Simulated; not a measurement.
## Nudged elastic band run: C$_{4}$H$_{12}$ClGa

Input file:

```yaml
crystal:
  periodic: [false, false, false]
  atoms:
    - { symbol: Ga, position_ang: [0.035217, 0.297489, -0.160838] }
    - { symbol: Cl, position_ang: [-0.081155, 0.782884, 1.990028] }
    - { symbol: C, position_ang: [1.894326, 0.110485, -0.840348] }
    - { symbol: H, position_ang: [2.074494, -0.988596, -0.868912] }
    - { symbol: H, position_ang: [1.898271, 0.436469, -1.903135] }
    - { symbol: C, position_ang: [2.979182, 0.819737, -0.023861] }
    - { symbol: H, position_ang: [3.996402, 0.595193, -0.41014] }
    - { symbol: H, position_ang: [2.857524, 1.922174, -0.046662] }
    - { symbol: H, position_ang: [2.951405, 0.519674, 1.043058] }
    - { symbol: C, position_ang: [-1.736225, 0.128308, -1.043183] }
    - { symbol: H, position_ang: [-2.22517, -0.755379, -0.57693] }
    - { symbol: H, position_ang: [-2.336722, 1.002981, -0.712475] }
    - { symbol: C, position_ang: [-1.705687, 0.008645, -2.571919] }
    - { symbol: H, position_ang: [-2.726556, -0.094436, -2.9984] }
    - { symbol: H, position_ang: [-1.246647, 0.898302, -3.051736] }
    - { symbol: H, position_ang: [-1.125395, -0.874783, -2.911685] }
    - { symbol: H, position_ang: [-0.009978, -2.707031, 0.794274] }
    - { symbol: H, position_ang: [-0.027085, -2.157015, 1.333464] }
basis:
  gaussian: { orbitals: def2-SVP }
hamiltonian:
  xc: pbe
neb:
  order_check: false
  images: 2
  f_tol: 0.05
  max_iterations: 60
  climbing: false
  final_atoms:
    - { symbol: Ga, position_ang: [0.11624185, -0.51601601, -0.28877674] }
    - { symbol: Cl, position_ang: [-0.28617607, 1.43494836, 1.82917951] }
    - { symbol: C, position_ang: [1.87446933, 0.09240064, -0.99500533] }
    - { symbol: H, position_ang: [2.16767334, -0.64498232, -1.77675999] }
    - { symbol: H, position_ang: [1.69511702, 1.043221, -1.54310132] }
    - { symbol: C, position_ang: [2.98234767, 0.25347323, 0.05166894] }
    - { symbol: H, position_ang: [3.93773484, 0.59648164, -0.40065799] }
    - { symbol: H, position_ang: [2.70293168, 0.99393607, 0.82922028] }
    - { symbol: H, position_ang: [3.19456402, -0.70094253, 0.57718919] }
    - { symbol: C, position_ang: [-1.65111191, -0.60636063, -1.20039511] }
    - { symbol: H, position_ang: [-1.88701382, -1.68938205, -1.30777868] }
    - { symbol: H, position_ang: [-2.40022555, -0.21675686, -0.47742561] }
    - { symbol: C, position_ang: [-1.75094027, 0.1163806, -2.54920273] }
    - { symbol: H, position_ang: [-2.76107263, 0.01577518, -3.00205661] }
    - { symbol: H, position_ang: [-1.54841848, 1.20370937, -2.45300475] }
    - { symbol: H, position_ang: [-1.02538616, -0.28034521, -3.29029743] }
    - { symbol: H, position_ang: [0.17124123, -1.24243851, 1.18912639] }
    - { symbol: H, position_ang: [-0.06577508, 0.09199901, 1.84867796] }
  initial_path:
    images:
      - { positions_ang: [[0.035217, 0.297489, -0.160838], [-0.081155, 0.782884, 1.990028], [1.894326, 0.110485, -0.840348], [2.074494, -0.988596, -0.868912], [1.898271, 0.436469, -1.903135], [2.979182, 0.819737, -0.023861], [3.996402, 0.595193, -0.41014], [2.857524, 1.922174, -0.046662], [2.951405, 0.519674, 1.043058], [-1.736225, 0.128308, -1.043183], [-2.22517, -0.755379, -0.57693], [-2.336722, 1.002981, -0.712475], [-1.705687, 0.008645, -2.571919], [-2.726556, -0.094436, -2.9984], [-1.246647, 0.898302, -3.051736], [-1.125395, -0.874783, -2.911685], [-0.009978, -2.707031, 0.794274], [-0.027085, -2.157015, 1.333464]] }
      - { positions_ang: [[0.01111218, 0.09911215, -0.05387734], [-0.02993893, 0.26026529, 2.38974306], [1.77481134, 0.03629871, -0.93888381], [2.05430673, -1.02762514, -1.0618453], [1.68619421, 0.48392785, -1.94473782], [2.83856673, 0.76333487, -0.12528512], [3.79320231, 0.2793501, -0.21932512], [2.95084829, 1.77877146, -0.45597689], [2.57435478, 0.78335267, 0.91453293], [-1.72163658, 0.04369051, -1.00948797], [-2.25861122, -0.87102514, -0.70199151], [-2.32442982, 0.92189416, -0.69595967], [-1.52599157, 0.05045793, -2.51420733], [-2.47711025, -0.16984172, -3.03043715], [-1.17276949, 1.03575164, -2.8560937], [-0.78629967, -0.71276693, -2.79918951], [0.04691636, -2.08450751, 0.6572519], [0.03267561, -1.72533991, 1.48637036]] }
      - { positions_ang: [[0.03812047, -0.17205618, -0.09652358], [-0.09827928, 0.47762007, 2.3361269], [1.76819245, 0.03027059, -0.99043626], [2.08536651, -0.91308724, -1.3644613], [1.61847622, 0.68617851, -1.8247266], [2.83962195, 0.57458028, -0.10010848], [3.77364659, 0.27977965, -0.21616445], [2.89931752, 1.46935882, -0.16401613], [2.65540778, 0.37648049, 0.75924333], [-1.69326554, -0.20119904, -1.06189201], [-2.1458925, -1.18235949, -0.94560773], [-2.34559768, 0.51531488, -0.61760987], [-1.54107599, 0.0863698, -2.50663524], [-2.4886158, -0.13310466, -3.03165602], [-1.27335998, 1.1375541, -2.65651662], [-0.75296339, -0.514621, -2.92539366], [0.10732277, -1.59631001, 0.78886937], [0.01977891, -0.97566857, 1.65810835]] }
      - { positions_ang: [[0.11624185, -0.51601601, -0.28877674], [-0.28617607, 1.43494836, 1.82917951], [1.87446933, 0.09240064, -0.99500533], [2.16767334, -0.64498232, -1.77675999], [1.69511702, 1.043221, -1.54310132], [2.98234767, 0.25347323, 0.05166894], [3.93773484, 0.59648164, -0.40065799], [2.70293168, 0.99393607, 0.82922028], [3.19456402, -0.70094253, 0.57718919], [-1.65111191, -0.60636063, -1.20039511], [-1.88701382, -1.68938205, -1.30777868], [-2.40022555, -0.21675686, -0.47742561], [-1.75094027, 0.1163806, -2.54920273], [-2.76107263, 0.01577518, -3.00205661], [-1.54841848, 1.20370937, -2.45300475], [-1.02538616, -0.28034521, -3.29029743], [0.17124123, -1.24243851, 1.18912639], [-0.06577508, 0.09199901, 1.84867796]] }
```

Launched with:

```bash
$ dft run input.yaml --threads 4 --pin off --max-ram 5120MiB --backend cpu --events-out ev --progress --plain --runs-dir out
```

Output, in part (warnings, iteration lines, the closing report on the highest movable image, with atoms numbered from 0):

```
NEB end point (image 0): max|allowed force component| = 1.169e-2 eV/Å (the criterion of neb.relax_end_points is 1.000e-2)
NEB end point (image 3): max|allowed force component| = 1.009e-2 eV/Å (the criterion of neb.relax_end_points is 1.000e-2)
NEB iter   1: max|band force component| = 1.099e1 eV/Å  barrier→ = 4.0635 eV  barrier← = 3.0311 eV  Δτ_max = 0.2000 Å  (118 SCF iters)
NEB iter   2: max|band force component| = 7.024e0 eV/Å  barrier→ = 2.4136 eV  barrier← = 1.3812 eV  Δτ_max = 0.1983 Å  (59 SCF iters)
NEB iter   3: max|band force component| = 4.926e0 eV/Å  barrier→ = 2.0605 eV  barrier← = 1.0281 eV  Δτ_max = 0.2000 Å  (58 SCF iters)
NEB iter   4: max|band force component| = 2.263e0 eV/Å  barrier→ = 1.5470 eV  barrier← = 0.5146 eV  Δτ_max = 0.1988 Å  (57 SCF iters)
NEB iter   5: max|band force component| = 8.390e-1 eV/Å  barrier→ = 1.1736 eV  barrier← = 0.1412 eV  Δτ_max = 0.1972 Å  (57 SCF iters)
NEB iter   6: max|band force component| = 5.461e-1 eV/Å  barrier→ = 1.0803 eV  barrier← = 0.0479 eV  Δτ_max = 0.2000 Å  (56 SCF iters)
NEB iter   7: max|band force component| = 7.989e-1 eV/Å  barrier→ = 1.0324 eV  barrier← = 0.0000 eV  Δτ_max = 0.1000 Å  (56 SCF iters)
NEB iter   8: max|band force component| = 8.285e-1 eV/Å  barrier→ = 1.0324 eV  barrier← = 0.0000 eV  Δτ_max = 0.1001 Å  (58 SCF iters)
NEB iter   9: max|band force component| = 8.536e-1 eV/Å  barrier→ = 1.0324 eV  barrier← = 0.0000 eV  Δτ_max = 0.0993 Å  (58 SCF iters)
NEB iter  10: max|band force component| = 7.874e-1 eV/Å  barrier→ = 1.0324 eV  barrier← = 0.0000 eV  Δτ_max = 0.1957 Å  (58 SCF iters)
NEB iter  11: max|band force component| = 1.291e0 eV/Å  barrier→ = 1.0324 eV  barrier← = 0.0000 eV  Δτ_max = 0.0988 Å  (63 SCF iters)
NEB iter  12: max|band force component| = 3.546e-1 eV/Å  barrier→ = 1.0324 eV  barrier← = 0.0000 eV  Δτ_max = 0.1959 Å  (58 SCF iters)
NEB iter  13: max|band force component| = 3.196e-1 eV/Å  barrier→ = 1.0324 eV  barrier← = 0.0000 eV  Δτ_max = 0.1140 Å  (56 SCF iters)
NEB iter  14: max|band force component| = 7.178e-2 eV/Å  barrier→ = 1.0324 eV  barrier← = 0.0000 eV  Δτ_max = 0.0503 Å  (57 SCF iters)
NEB iter  15: max|band force component| = 5.408e-2 eV/Å  barrier→ = 1.0324 eV  barrier← = 0.0000 eV  Δτ_max = 0.0686 Å  (58 SCF iters)
NEB iter  16: max|band force component| = 2.431e-2 eV/Å  barrier→ = 1.0324 eV  barrier← = 0.0000 eV  Δτ_max = 0.0000 Å  (119 SCF iters)
Total energy: -69211.24091996 eV, -2543.4661907444 hartree
Atom 0 at     0.116242    -0.516016    -0.288777 Å, force    -0.009599    -0.003645     0.010092 eV/Å
Atom 1 at    -0.286176     1.434948     1.829180 Å, force    -0.001188    -0.002121    -0.002709 eV/Å
Atom 2 at     1.874469     0.092401    -0.995005 Å, force     0.004146     0.002693     0.004610 eV/Å
Atom 3 at     2.167673    -0.644982    -1.776760 Å, force     0.000757     0.000430    -0.001344 eV/Å
Atom 4 at     1.695117     1.043221    -1.543101 Å, force     0.000609    -0.002887    -0.000172 eV/Å
Atom 5 at     2.982348     0.253473     0.051669 Å, force    -0.000324    -0.000771    -0.007995 eV/Å
Atom 6 at     3.937735     0.596482    -0.400658 Å, force     0.000470    -0.000859     0.001986 eV/Å
Atom 7 at     2.702932     0.993936     0.829220 Å, force     0.000385    -0.000577     0.001303 eV/Å
Atom 8 at     3.194564    -0.700943     0.577189 Å, force    -0.001138     0.001843     0.001141 eV/Å
Atom 9 at    -1.651112    -0.606361    -1.200395 Å, force     0.005938    -0.003388     0.002577 eV/Å
Atom 10 at    -1.887014    -1.689382    -1.307779 Å, force     0.000205     0.005950    -0.000253 eV/Å
Atom 11 at    -2.400226    -0.216757    -0.477426 Å, force     0.001111    -0.001654    -0.001890 eV/Å
Atom 12 at    -1.750940     0.116381    -2.549203 Å, force     0.001869     0.003580    -0.003743 eV/Å
Atom 13 at    -2.761073     0.015775    -3.002057 Å, force     0.004297     0.000862     0.000097 eV/Å
Atom 14 at    -1.548418     1.203709    -2.453005 Å, force    -0.002651    -0.009224     0.001480 eV/Å
Atom 15 at    -1.025386    -0.280345    -3.290297 Å, force    -0.005985     0.004103     0.005293 eV/Å
Atom 16 at     0.171241    -1.242439     1.189126 Å, force    -0.000324     0.004081    -0.008615 eV/Å
Atom 17 at    -0.065775     0.091999     1.848678 Å, force     0.001423     0.001583    -0.001859 eV/Å
Dipole moment:     0.013737    -0.156856    -0.206986 e Å
```

It converged. The highest image is an end point: on this band no image between the ends rises above it. So few images can step over the top or miss a turn of the path. The orbitals stay closed-shell, which can raise the energy where a bond breaks towards radicals; this wasn't checked here.

Final band (atoms are numbered from 1 in the order of the input):

```
image  path coordinate (Å)  energy (eV)  H17–H18 (Å)  Ga1–H17 (Å)  Cl2–H18 (Å)
    0                 0.00         0.00         0.77         3.15         3.01
    1                 1.86         0.00         0.77         3.00         3.04
    2                 3.71         0.02         0.77         2.70         2.81
    3                 5.57         1.03         1.51         1.65         1.36
```

Run time: 32 s on 4 threads of AMD EPYC 9R45 96-Core Processor (Zen 5), with other jobs on the host, peak memory 0.27 GiB.
